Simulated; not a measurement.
Results of a calculation; reference values are marked as such.
The nobelium ion No22+, configuration [Hg] (the NIST ground configuration). Code: a radial shooting solver on a logarithmic mesh with Libxc functionals. Model: Dirac Kohn-Sham, PBE, spin-unpolarised, spherical densities, finite nucleus; Fermi nuclear charge, rms radius 5.9 fm (estimated from 0.836 A^(1/3) + 0.57 fm).

Unscreened Slater integrals over Kohn-Sham orbitals (hartree). Large and small components are both included. Empty in this configuration: 6p1/2.

integral           value
F0(6s1/2,6s1/2)  0.92462
F0(6s1/2,5d5/2)   1.0541
G2(6s1/2,5d5/2)  0.19125
F0(6s1/2,5d3/2)   1.0618
G2(6s1/2,5d3/2)  0.17283
F0(6s1/2,5p3/2)   1.0748
G1(6s1/2,5p3/2)  0.13086
F0(6s1/2,6p1/2)  0.90742
G1(6s1/2,6p1/2)  0.62948
F0(5d5/2,5d5/2)   1.3426
F2(5d5/2,5d5/2)  0.71297
F4(5d5/2,5d5/2)  0.49219
F0(5d5/2,5d3/2)   1.3619
F2(5d5/2,5d3/2)  0.72165
G2(5d5/2,5d3/2)  0.71810
G4(5d5/2,5d3/2)  0.49589
F0(5d5/2,5p3/2)   1.3945
F2(5d5/2,5p3/2)  0.73926
G1(5d5/2,5p3/2)  0.93538
G3(5d5/2,5p3/2)  0.59610
F0(5d5/2,6p1/2)   1.0262
G3(5d5/2,6p1/2)  0.15333
F0(5d3/2,5d3/2)   1.3824
F2(5d3/2,5d3/2)  0.73287
F0(5d3/2,5p3/2)   1.4170
F2(5d3/2,5p3/2)  0.75399
G1(5d3/2,5p3/2)  0.95743
G3(5d3/2,5p3/2)  0.61135
F0(5d3/2,6p1/2)   1.0334
G1(5d3/2,6p1/2)  0.14728
F0(5p3/2,5p3/2)   1.4554
F2(5p3/2,5p3/2)  0.78306
F0(5p3/2,6p1/2)   1.0454
G2(5p3/2,6p1/2)  0.11487
F0(6p1/2,6p1/2)  0.89157

Timing: the calculation behind this took 0.18 s of wall time on one thread (processor not recorded).
